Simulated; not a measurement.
The boron ion B+, configuration [He] 2s2. Calculated with a radial shooting solver on a logarithmic mesh with Libxc functionals: scalar-relativistic Kohn-Sham, AM05, spin-unpolarised, spherical densities, finite nucleus; Fermi nuclear charge, rms radius 2.406 fm.

Unscreened Slater integrals over Kohn-Sham orbitals (eV).

| integral | value |
|---|---|
| F0(2s,2s) | 13.797 |
| F0(2s,1s) | 19.353 |
| G0(2s,1s) | 1.4182 |
| F0(1s,1s) | 77.751 |

The calculation behind this took 0.02 s of wall time on one thread (processor not recorded).
